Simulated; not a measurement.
C₅H₄Cl₃FTi⁺, that is Ti(C5H4F)Cl3 with one electron fewer. Charge 1, multiplicity 2. Geometry PBE-D4/def2-SVP, that of the neutral singlet; atoms count from 1.

Cartesian coordinates in Å:
```
Ti 0.9030 0.3655 0.7970
C -0.4311 -1.3525 -0.2790
F -0.2565 -2.6416 -0.0115
C -1.3037 -0.4818 0.4297
C -1.1758 0.8051 -0.1734
C -0.2217 0.7142 -1.2318
C 0.2588 -0.6259 -1.2907
H -1.9281 -0.7576 1.2854
H -1.6879 1.7178 0.1529
H 0.1243 1.5448 -1.8571
H 1.0261 -1.0310 -1.9583
Cl 0.4515 -0.0784 2.9187
Cl 1.4277 2.5169 0.7833
Cl 2.8136 -0.6955 0.4349
```

(1) Estimate the Mulliken populations from the PBE0/def2-TZVP orbitals of the program.

(2) Where does the spin sit?

(3) And the Mayer bond orders between heavy atoms (over 0.3)?

Results:

(1) 
```tsv
atom	charge (e)	spin (α − β)	d electrons
Ti1	0.54	-0.01	2.41
C2	0.50	0.32	–
F3	-0.07	0.07	–
C4	-0.21	-0.04	–
C5	-0.03	0.20	–
C6	-0.06	0.19	–
C7	-0.20	-0.04	–
H8	0.23	0.00	–
H9	0.23	-0.01	–
H10	0.23	-0.01	–
H11	0.23	0.00	–
Cl12	-0.15	0.04	–
Cl13	-0.10	0.21	–
Cl14	-0.14	0.08	–
```
Mulliken values depend strongly on the basis.

(2) Summed by element: Ti -0.01, C 0.63, F 0.07, H -0.01, Cl 0.34, of 1 unpaired in all. Largest on single atoms: C2 0.32, Cl13 0.21, C5 0.20.

(3) Ti1–C4 0.38 (2.39 Å); Ti1–C7 0.37 (2.40 Å); Ti1–Cl12 1.31 (2.21 Å); Ti1–Cl13 1.26 (2.21 Å); Ti1–Cl14 1.29 (2.22 Å); C2–F3 1.23 (1.33 Å); C2–C4 1.14 (1.42 Å); C2–C7 1.13 (1.42 Å); C4–C5 1.30 (1.43 Å); C5–C6 1.08 (1.43 Å); C6–C7 1.32 (1.42 Å).
